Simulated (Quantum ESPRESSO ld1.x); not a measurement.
The plutonium ion Pu90+, configuration [He] 2s2.

Calculated with ld1.x of Quantum ESPRESSO 7.5: scalar-relativistic Kohn-Sham, LDA (Slater exchange, VWN5 correlation), spin-unpolarised, spherical densities, point nucleus.

Energy parts (hartree):
| part | energy |
|---|---|
| total | -12682.913 |
| kinetic | 17141.908 |
| electron-nucleus | -30016.098 |
| Hartree | 277.089 |
| exchange-correlation | -85.812 |

Orbitals (lengths in bohr, moments of r in powers of bohr; r(max) is where P^2 peaks):
| orbital | occ. | eigenvalue (hartree) | <r^2> | r(max) | <r^4> | <1/r> |
|---|---|---|---|---|---|---|
| 1s | 2 | -4963.73 | 0.0002440 | 0.007789 | 1.709e-07 | 128.3 |
| 2s | 2 | -1253.40 | 0.003412 | 0.04567 | 0.00002012 | 31.37 |

The highest occupied level is 2s at -34107 eV. The density falls to 0.001 e/bohr^3 at r = 0.22 bohr. For comparison, the ionisation energy in NIST's Atomic Spectra Database is 34100 eV (theoretical). In exact Kohn-Sham theory the highest level is minus the ionisation energy; the functional's error, spin-orbit coupling or QED terms that a run lacks, the filling of open shells and the uncertainty of a tabulated value can all part the two. Summed over all electrons, <r^2> = 0.007313 bohr^2, which gives a Langevin (diamagnetic) susceptibility term of -0.00579 x 10^-6 cm^3/mol.

Beside tabulated values, note that scalar-relativistic runs lack spin-orbit coupling.

Timing: the calculation behind this took 0.7 s on one thread (processor not recorded).
